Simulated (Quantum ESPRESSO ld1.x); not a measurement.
The numbers below are computed, except where a source is named.
Question: The mean radii <r> (bohr) of the occupied orbitals of an atom or ion are listed with their occupations. Code: ld1.x of Quantum ESPRESSO 7.5. Model: non-relativistic Kohn-Sham, LDA (Slater exchange, VWN5 correlation), spin-unpolarised, spherical densities, point nucleus.

| orbital | occ. | <r> |
|---|---|---|
| 1s | 2 | 0.01739 |
| 2s | 2 | 0.07277 |
| 2p | 6 | 0.06138 |
| 3s | 2 | 0.1778 |
| 3p | 6 | 0.1684 |
| 3d | 10 | 0.1458 |

Name the element and its charge.

Answer: Z = 87, francium, charge +59: Fr59+ in [Ar] 3d10. The 1s radius gives Z: for a bare nucleus <r> = 1.5/Z, 0.01724 bohr for Z = 87, and screening makes it slightly larger (0.01739 here). The occupations add up to 28, and the charge is Z minus that.

Run time: the run behind this needed 1.3 s on one thread (processor not recorded).
